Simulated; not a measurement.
All-electron atom: He I in [He] (the NIST ground configuration). Method: non-relativistic Kohn-Sham, HCTH/407, spin-polarised, spherical densities, point nucleus; computed with a radial shooting solver on a logarithmic mesh with Libxc functionals.

Radial electron density D(r) = 4 pi r^2 rho(r):

```
   r/bohr * D(r) (the largest magnitude, 1.71, reaches the edge; | marks zero)
   0.0476 |  *
  0.05586 |   *
  0.06555 |    *
  0.07692 |     *
  0.09027 |       *
   0.1059 |          *
   0.1243 |             *
   0.1459 |                 *
   0.1712 |                     *
   0.2009 |                          *
   0.2358 |                                *
   0.2767 |                                     *
   0.3221 |                                           *
    0.378 |                                                *
   0.4435 |                                                    *
   0.5205 |                                                      *
   0.6108 |                                                      *
   0.7168 |                                                   *
   0.8412 |                                              *
   0.9871 |                                       *
    1.158 |                               *
    1.359 |                      *
    1.595 |              *
    1.872 |        *
    2.197 |    *
    2.578 |  *
    3.025 |*
     3.55 *
```

D(r) has 1 maximum, at r = 0.564 bohr.

Timing: the calculation behind this took 0.05 s (wall time) on one thread (processor not recorded).
